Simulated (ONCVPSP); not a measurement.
What one change does to a pseudopotential (curium (Cm), ONCV)

```
Element                 : Cm (Z = 96)
Generator               : ONCVPSP 4.0.1
Type                    : optimised norm-conserving Vanderbilt (ONCV)
Functional              : PBE
Relativity              : scalar-relativistic
Frozen core             : [Xe] 4f14 5d10
Valence charge          : 18
Reference configuration : 5f7 6s2 6p6 6d1 7s1.5 (charge +0.5)
Partial waves           : 6s+7s: rc 2.25 bohr, ncon 4, nbas 7, qcut 5.2 1/bohr, 2 projectors; 6p: rc 2.15 bohr, ncon 4, nbas 9, qcut 5.6 1/bohr, 2 projectors, debl 2.6 Ha; 6d: rc 3.10 bohr, ncon 4, nbas 9, qcut 6.2 1/bohr, 1 projector; 5f: rc 1.00 bohr, ncon 4, nbas 7, qcut 11 1/bohr, 2 projectors, debl 0.7 Ha
Local potential         : polynomial inside 0.75 bohr (lpopt 5, dvloc0 -1 Ha)
Core correction         : polynomial model core, fcfact 0.65
```

All-electron outer shells of the reference configuration (PBE, scalar-relativistic, ld1.x):

```tsv
shell	level (eV)	outermost node (bohr)	outermost maximum (bohr)
5d	-124.10	0.40	0.73
6s	-59.12	0.72	1.23
6p	-29.02	0.82	1.49
5f	-9.86	0.40	0.91
7s	-7.12	1.60	3.19
6d	-4.79	0.98	2.22
```

Change: p: qcut 7.3.

Cutoffs: the cutoffs (Ha) at which the residual kinetic energy of the hardest occupied pseudo-wave falls to 1 and 0.1 mHa per electron; they do not see the model core or the augmentation charge, which bear on the density cutoff. Errors are all-electron minus pseudo energies relative to the spin-unpolarised reference configuration.

How do hardness, ghosts and transferability respond?

The potential gets neither clearly harder nor softer (156 Ha and 199 Ha → 156 Ha and 199 Ha); both files keep a bound ghost (d, f, p, s); the errors of the 4 common tests hardly move.

| quantity | base | changed |
| --- | --- | --- |
| cutoff, loose | 156 Ha | 156 Ha |
| cutoff, tight | 199 Ha | 199 Ha |
| loose cutoff by channel | s 10 Ha, p 11 Ha, d 6.1 Ha, f 156 Ha | s 10 Ha, p 16 Ha, d 6.1 Ha, f 156 Ha |
| bound ghosts | s, p, d, f | s, p, d, f |
| GHOST(+) flags under 300 eV | p at 153.9 eV | p at 200.4 eV |
| error for 5f7 6s2 6p6 6d1 7s2, meV [ΔE -2.90 eV] | +1.6 | +1.6 |
| error for 5f7 6s2 6p6 6d1 7s1, meV [ΔE 4.24 eV] | -2.6 | -2.6 |
| error for 5f7 6s2 6p6 6d1 7s0, meV [ΔE 17.07 eV] | -10 | -10 |
| error for 5f7 6s2 6p6 6d0 7s2, meV [ΔE 2.30 eV] | -9.1 | -8.8 |
| s: phases at 2.29 bohr within 0.05 rad from the reference energy up to (Ha; the scan ends near 5) | to the end of the scan | to the end of the scan |
| p: phases at 2.18 bohr within 0.05 rad from the reference energy up to (Ha; the scan ends near 5) | to the end of the scan | to the end of the scan |
| d: phases at 3.14 bohr within 0.05 rad from the reference energy up to (Ha; the scan ends near 5) | 0.7 | 0.7 |
| f: phases at 1.01 bohr within 0.05 rad from the reference energy up to (Ha; the scan ends near 5) | to the end of the scan | to the end of the scan |
| rms error of d²Exc/dni dnj with the model core, mHa | 1.15 | 1.13 |

 A true bound ghost makes a file unfit for plane-wave use even where its test errors are small: the radial tests pick states by their node count and pass the ghost by.

Timing: of two timed runs behind this, the shorter took 7.4 s of wall time and the longer 7.5 s, on one thread (processor not recorded).
